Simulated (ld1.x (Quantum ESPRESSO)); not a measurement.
# Tm (Z = 69): RRKJ pseudisation with LDA (PZ), scalar-relativistic reference atom.

ld1.x (Quantum ESPRESSO) 7.5 input, shortened:

```
&input
   title='Tm', zed=69., rel=1, dft='PZ', iswitch=3,
   config='[Xe] 4f13 5d0 6s0 6p0'
 /
 &inputp
   pseudotype=2, tm=.false., lloc=0,
   nlcc=.false.
 /
4
5P  2  1   6.00   0.00  2.35  2.35  0.0
4D  3  2  10.00   0.00  0.60  0.60  0.0
4F  4  3  13.00   0.00  1.25  1.25  0.0
5S  1  0   2.00   0.00  1.55  1.55  0.0
 &test
   configts(1)='4d10 4f13 5s2 5p6 5d0 6s0 6p0'
 /
```

All-electron outer shells of the reference configuration (LDA (PZ), scalar-relativistic, ld1.x):

```tsv
shell	level (eV)	outermost node (bohr)	outermost maximum (bohr)
4s	-456.31	0.26	0.46
4p	-340.18	0.26	0.49
4d	-185.99	0.24	0.50
5s	-68.28	0.59	1.10
5p	-41.72	0.64	1.26
4f	-17.87	–	0.50
6s	-15.08	1.47	2.87
5d	-13.62	0.72	1.87
6p	-10.22	1.77	3.59
```

What the tests gave:

```json
{
  "Ghost test": "no extra level below or beside the all-electron valence levels (p, d, f, s tested) (spherical-Bessel basis up to 400 Ry, 20 bohr box)",
  "Configuration tests": "no test is counted, since the test run did not reproduce the reference configuration"
}
```

Generation and tests took about 6.5 s on one core of a shared server CPU.
